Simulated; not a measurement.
Compare A (`FBSCF`) with its isomer B (`CSB(F)F`).

Gas-phase electronic energies from the program, PBE0-D4/def2-TZVP geometries. CCSD(T)/CBS is the MP2 limit (def2-TZVPP, def2-QZVPP) plus CCSD(T) − MP2 in def2-TZVPP, frozen cores. Functionals use def2-TZVPP. B3LYP here is the variant with VWN-RPA as its local correlation; programs differ in this. One conformer a species, not always the lowest.

A:

Z-matrix (Å, degrees):
```
C
F 1 1.369
S 1 1.808 2 111.3
H 1 1.090 2 108.8 3 121.3
H 1 1.091 2 108.7 3 -117.8
B 3 1.791 1 102.1 2 88.5
F 6 1.323 3 121.6 1 1.8
H 6 1.193 3 118.6 1 -179.1
```

B:

```xyz
8

C    -0.6215   -0.8629   -0.6454
S    -0.3195   -0.4016    1.0803
B     0.7393    1.0286    0.8780
F     1.1861    1.6648    1.9451
F     1.0993    1.4851   -0.3103
H    -1.0998   -0.0489   -1.1858
H    -1.2904   -1.7217   -0.6227
H     0.3065   -1.1433   -1.1392
```

Question: Which isomer does CCSD(T)/CBS put lower? Give the gap. (Estimate.)

Answer: The calculation gave: B, by 228.5 kJ/mol.

Question: Give E(B) − E(A) in kJ/mol with r2SCAN-D4, BLYP-D4, B3LYP-D4, PBE0-D4, PBE-D4, MP2/def2-TZVPP, CCSD/def2-TZVPP. (Estimate.)

Answer: The calculation gave: r2SCAN-D4 -227.5, BLYP-D4 -216.0, B3LYP-D4 -222.7, PBE0-D4 -224.1, PBE-D4 -216.4, MP2/def2-TZVPP -235.8, CCSD/def2-TZVPP -230.6. None reverses the order clearly.

Question: Does the order hold for the free energy at 298.15 K (harmonic terms from PBE0-D4)? (An estimate is asked.)

Answer: The calculation gave: Yes: G(B) − G(A) = -226.6 kJ/mol, for one conformer each. Modes under 60 cm⁻¹, often nearly free rotors, make the harmonic entropy too high.

Largest T1 diagnostic: 0.013.

At CCSD(T), def2-SVP lies −6.9 kJ/mol from the extrapolated value and def2-TZVPP −0.3 kJ/mol. From BLYP to BHLYP (50 % exact exchange), in def2-TZVPP and without D4, E(B) − E(A) moves by −14.1 kJ/mol.

Wall times of runs on species here (8 atoms): BLYP-D4/def2-TZVPP single point (2 runs), 2.5 to 2.6 s each on 2 threads; CCSD(T)/def2-SVP single point (2 runs), 4.9 to 5.5 s each on 2 threads; MP2/def2-QZVPP single point (2 runs), 22 to 23 s each on 2 threads; PBE0-D4/def2-TZVP vibrational analysis (2 runs), 29 s to 2.3 min each on 2 threads, plus one NVIDIA H100 GPU for one of the runs. They ran on AMD EPYC 7R13 or Arm Neoverse V1 (where recorded). Some hosts and some GPUs were shared, so the times are rough. The program was a development build.
